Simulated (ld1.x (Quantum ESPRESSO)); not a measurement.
Building the ultrasoft potential for neodymium (PBE, scalar-relativistic).

Nd, ultrasoft, made with ld1.x (Quantum ESPRESSO) 7.5 (PBE, scalar-relativistic). Core [Kr] 4d10 5s2, reference 4f4 5p6 5d0 6s1 6p1. Waves: 6s (bound): rcut 2.35, rcutus 3.10 bohr; 6s channel at 0.05 Ry: rcut 2.35, rcutus 3.10 bohr; 5p (bound): rcut 2.80, rcutus 3.30 bohr; 6p (bound): rcut 2.80, rcutus 3.30 bohr; 5d (bound, empty): rcut 2.50, rcutus 3.35 bohr; 5d channel at 0.8 Ry: rcut 2.50, rcutus 3.35 bohr; 4f (bound): rcut 0.55, rcutus 0.75 bohr; 4f channel at 0.85 Ry: rcut 0.55, rcutus 0.75 bohr. Local part: all-electron potential smoothed inside 2.25 bohr (lloc = -1). Core correction: a·sin(br)/r model core, default radius (core density twice the valence density). Augmentation charge: PSQ, inside the norm-conserving radii.

All-electron outer shells of the reference configuration (PBE, scalar-relativistic, ld1.x):

```json
{"shell": "4d", "level (eV)": "-117.85", "outermost node (bohr)": "0.29", "outermost maximum (bohr)": "0.62"}
{"shell": "5s", "level (eV)": "-41.70", "outermost node (bohr)": "0.72", "outermost maximum (bohr)": "1.32"}
{"shell": "5p", "level (eV)": "-23.31", "outermost node (bohr)": "0.77", "outermost maximum (bohr)": "1.50"}
{"shell": "6s", "level (eV)": "-4.16", "outermost node (bohr)": "1.77", "outermost maximum (bohr)": "3.74"}
{"shell": "4f", "level (eV)": "-2.93", "outermost node (bohr)": "–", "outermost maximum (bohr)": "0.67"}
{"shell": "5d", "level (eV)": "-2.83", "outermost node (bohr)": "0.88", "outermost maximum (bohr)": "2.18"}
{"shell": "6p", "level (eV)": "-1.78", "outermost node (bohr)": "2.12", "outermost maximum (bohr)": "4.98"}
```

Question: Does this generation succeed?

Answer: No. ld1.x (Quantum ESPRESSO) 7.5 stopped with "chargeps: negative rho": the pseudo-density turned negative during the self-consistent test, most likely because a state had been found with a wrong node count and its wave set to zero before. Before that it printed "Warning: n=1, l=0 expected 0 nodes, found 1".

Time and hardware: the calculation behind this lasted 0.2 s of wall time on one thread (processor not recorded).
